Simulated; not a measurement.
Correlation energies from several functionals, in hartree. Species: Te5+ [Kr] 4d10 5s1; Th86+ [He] 2s2; Au17+ [Kr] 4d10 4f14 5s2. Calculated with a radial shooting solver on a logarithmic mesh with Libxc functionals: non-relativistic Kohn-Sham, exchange-only B88, spin-polarised, spherical densities, point nucleus. Every spin shell is full or empty, so the densities are truly spherical. Functionals are evaluated on that one density, not self-consistently.

functional	Te5+	Th86+	Au17+
PW92	-4.7192	-0.59303	-7.0789
PZ	-4.7176	-0.59600	-7.0904
Wigner	-2.5276	-0.22400	-3.4193
Chachiyo	-4.6608	-0.59115	-7.0151
PBEsol	-2.9522	-0.14431	-4.4835
LYP	-2.4677	-0.14470	-3.5371
P86	-2.9580	-0.48396	-4.5445
PW91	-2.8299	-0.16892	-4.3308
OP (B88)	-2.4097	-0.17585	-3.4927
TPSS	-2.6130	-0.11568	-3.9989
B95	-3.2257	-0.25849	-5.1359
Tao-Mo	-2.5273	-0.092036	-3.9145

Run times: 3 timed runs behind this needed 0.05 to 0.21 s of wall time each, on one thread (processor not recorded).
